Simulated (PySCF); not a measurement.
Species: Ga(NMe3)F3, C3H9F3GaN.
SMILES: `C[N](C)(C)->[Ga]([F])([F])[F]`

The closed-shell ground state was solved at several levels (PySCF, density fitting, gas phase). Isolated species at its PBE0-D3(BJ)/def2-SVP geometry, gas phase. Relativistic effects, spin–orbit coupling among them, are left out although an element past zinc is present.

```json
{"level": "PBE/pcJ-1 (pcSseg-1 on Ga)", "basis functions": "320", "HOMO (eV)": "-7.70", "LUMO (eV)": "-1.00", "gap (eV)": "6.70", "dipole (D)": "6.16"}
{"level": "PBE0/pcSseg-1 (pcSseg-2 on Ga)", "basis functions": "227", "HOMO (eV)": "-9.27", "LUMO (eV)": "-0.09", "gap (eV)": "9.18", "dipole (D)": "6.43"}
{"level": "PBE0/def2-SVPD", "basis functions": "259", "HOMO (eV)": "-9.34", "LUMO (eV)": "-0.38", "gap (eV)": "8.96", "dipole (D)": "6.43"}
{"level": "PBE/pcSseg-1 (pcSseg-2 on Ga)", "basis functions": "227", "HOMO (eV)": "-7.73", "LUMO (eV)": "-1.08", "gap (eV)": "6.65", "dipole (D)": "6.28"}
```

Estimate the row for B3LYP/pcSseg-1 (pcSseg-2 on Ga), a basis of 227 functions; the other rows only guide the guess.

HOMO -9.04 eV, LUMO -0.43 eV, gap 8.61 eV, dipole 6.41 D.

Over all these levels, which gives the widest orbital gap and which the narrowest?

PBE0/pcSseg-1 (pcSseg-2 on Ga) (global hybrid, 25 % exact exchange) has the widest, 9.18 eV, and PBE/pcSseg-1 (pcSseg-2 on Ga) (GGA) the narrowest, 6.65 eV. The two share the basis. From the narrowest to the widest the HOMO moves by -1.54 eV and the LUMO by +0.99 eV.

In the pcSseg-1 (pcSseg-2 on Ga) basis, how does the gap go with the fixed share of exact exchange?

PBE (0 %) 6.65 eV; B3LYP (20 %) 8.61 eV; PBE0 (25 %) 9.18 eV. Each rise in the share widens the gap here.

How far do the dipole and the HOMO energy spread over the levels?

The dipole runs from 6.16 to 6.43 D (mean 6.34 D) and the HOMO from -9.34 to -7.70 eV.

Wall times with 17 atoms in the input: B3LYP/pcSseg-1 Ga:pcSseg-2 NMR shielding, 26 s; PBE0/pcSseg-1 Ga:pcSseg-2 NMR shielding, 34 s; PBE/pcSseg-1 Ga:pcSseg-2 NMR shielding, 38 s; PBE/pcJ-1 Ga:pcSseg-1 indirect spin-spin coupling, 55 s; TDDFT PBE0/def2-SVPD, 66 s. They ran on one thread of AMD EPYC 9R45. This isn't a like-for-like benchmark. The hosts were shared with other jobs, which can slow a run.
